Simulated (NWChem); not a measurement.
```
               SMILES          formula       geometry optimised at
-  ------------------  ---------------  --------------------------
A        [OH][Pb][Cl]  PbHOCl, singlet         PBE-D3(BJ)/def2-SVP
B        C(=CC#C)=CCl           C5H3Cl         PBE-D3(BJ)/def2-SVP
C           BC(F)(F)F           CH2BF3               PBE0/def2-SVP
D  O[Si@@H]1C[SiH2]O1         CH6O2Si2  B3LYP/6-31G* (spherical d)
```

### Question
Rank by dipole moment, lowest first, as NWChem gives it at LC-BLYP (range parameter 0.33 per bohr)/def2-SVP; def2 core potentials past Kr. Flexible species stand in one conformer each, which need not be the lowest.

### Answer
B (1.22 D), C (1.61 D), D (2.07 D), A (5.29 D)
